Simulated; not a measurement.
Saddle point of C$_{2}$H$_{8}$AlFS, singlet (C₂H₆AlF ([CH3][Al]([CH3])[F]) + H₂S → CH₄AlFS ([CH3][Al]([F])[SH]) + CH₄; bonds formed: C2–H5; dative contacts that become bonds: Al1–S6; bonds broken: Al1–C2, H5–S6), PBE0-D4/def2-TZVP structure:

```tsv
atom	x (Å)	y (Å)	z (Å)
Al1	-0.6165	-0.1492	0.0073
C2	1.1065	-0.1286	1.1560
C3	-0.3657	-0.8821	-1.7692
F4	-1.8959	-0.5741	0.9812
H5	0.4053	1.2158	0.7295
S6	-0.5661	2.2560	0.0460
H7	2.0293	-0.0875	0.5737
H8	0.9308	-1.1833	1.4228
H9	1.2689	0.3706	2.1149
H10	0.4493	-0.3825	-2.3006
H11	-0.1281	-1.9494	-1.7312
H12	-1.2714	-0.7696	-2.3714
H13	-1.3464	2.2640	1.1410
```

Energies are electronic, without zero-point energy. Barriers and step energies count from the start structure reached by relaxing down the imaginary mode; all methods use the PBE0-D4 structures, on which another method's saddle can fall below an end. Program: an electronic-structure code. Basis: def2-TZVPP, with def2-QZVPP for the basis limit. Cores are frozen in the correlated methods. B3LYP uses VWN-RPA correlation. Extrapolation: Hartree–Fock as exp(−7.88 √X), correlation as X^−2.97.

| method | barrier (kJ/mol) | step energy (kJ/mol) |
| --- | --- | --- |
| SPW92 | 33.0 | -69.6 |
| PBE-D4 | ? | -78.4 |
| BLYP-D4 | 66.5 | -81.1 |
| r2SCAN-D4 | 56.1 | -81.7 |
| B97M-V | 69.7 | -87.1 |
| PBE0-D4 | 63.5 | -79.4 |
| B3LYP-D4 | 75.8 | -81.8 |
| r2SCAN0-D4 | 66.8 | -82.0 |
| BHLYP-D4 | 92.6 | -83.6 |
| CAM-B3LYP-D4 | 83.0 | -79.8 |
| wB97X-V | 83.7 | -79.2 |
| wB97M-V | 82.0 | -79.5 |
| B2PLYP | 79.8 | -83.9 |
| PBE-QIDH | ? | -81.1 |
| RPA on PBE | ? | -75.9 |
| HF | 130.1 | -94.0 |
| MP2 | 75.9 | -82.8 |
| CCSD | 93.3 | -81.1 |
| CCSD(T) | 84.3 | -80.2 |

Task: Fill in the withheld barriers. (To be estimated.)

Result: By the calculation: PBE-QIDH 74.2; RPA on PBE 86.3; PBE-D4 50.6 kJ/mol. Each is the energy of the saddle less that of the start structure, by the same method.

For comparison, the barrier by CCSD(T) at an estimated basis limit (MP2 extrapolated from triple and quadruple zeta, plus CCSD(T) − MP2 in triple zeta) is 80.7 kJ/mol.

T1 diagnostic: at most 0.011.

Exchanges of this kind with a chalcogen hydride build sulfide and selenide films.

Labels in which every atom is bracketed show which atoms are joined, not bond orders.

For scale, one of the runs: CCSD(T)/def2-TZVPP, 289 basis functions, launched by `dft run in.yaml --threads 8 --pin off --events-out ev --progress --plain --max-ram 19148MiB`. The run took 2.1 min on 8 CPU threads of an Arm Neoverse V2 (shared host), with 8.8 GiB of host memory at its peak.
